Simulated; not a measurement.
`NC(S)C[SiH3]` + `[AsH3]` → `[SiH3]C[AsH2]` + `NCS`  (substitution at a C–C bond)

Calculated with an electronic-structure code (gas phase, PBE0-D4/def2-TZVP geometries, no zero-point term in ΔE). CCSD(T)/CBS is the MP2 limit (def2-TZVPP, def2-QZVPP) plus CCSD(T) − MP2 in def2-TZVPP, frozen cores. DFT in def2-TZVPP. For As outer-core shells are correlated without core-valence functions, which leaves a few kJ/mol of doubt a bond. Scalar relativity is left out up to krypton. Each species was taken in one conformer, which may not be the lowest.

```json
{"species": "`NC(S)C[SiH3]`", "ωB97M-V energy (Eh)": "-824.01222"}
{"species": "`[AsH3]`", "ωB97M-V energy (Eh)": "-2237.52125"}
{"species": "`[SiH3]C[AsH2]`", "ωB97M-V energy (Eh)": "-2567.50719"}
{"species": "`NCS`", "ωB97M-V energy (Eh)": "-494.02668"}
```

Work out ΔE.

ΔE = (-2567.50719) + (-494.02668) − (-824.01222) − (-2237.52125) = -0.00040 Eh = -0.3 kcal/mol. CCSD(T)/CBS gives -0.8 kcal/mol.

Largest T1 diagnostic among the species: 0.011.

In def2-TZVPP, CCSD(T) changes the Hartree–Fock value by +1.9 kcal/mol (the triples alone add +0.4 kcal/mol) and MP2 changes it by +1.6 kcal/mol. From BLYP to BHLYP (50 % exact exchange), in def2-TZVPP and without D4, ΔE moves by +0.8 kcal/mol. The D4 term adds +1.4 kcal/mol with B3LYP and +0.8 kcal/mol with PBE0; it sums over pairs of atoms, weighted by their polarisabilities, and B3LYP, whose exchange is more repulsive, gets the larger term.

B3LYP here is the variant with VWN-RPA as its local correlation; programs differ in this.

Wall-clock times of runs on species here (4 to 14 atoms): PBE0-D4/def2-TZVPP single point (4 runs), 0.35 to 5.5 s each on 2 to 4 threads; wB97M-V/def2-TZVPP single point (4 runs), 1.1 to 20 s each on 2 to 4 threads; CCSD(T)/def2-TZVPP single point (4 runs), 0.95 s to 13 min each on 2 to 4 threads; CCSD(T)/def2-QZVPP single point, 2.5 min on 2 threads. They ran on Arm Neoverse V1 or Arm Neoverse V2 (where recorded). Some hosts were shared, and the program was a development build.
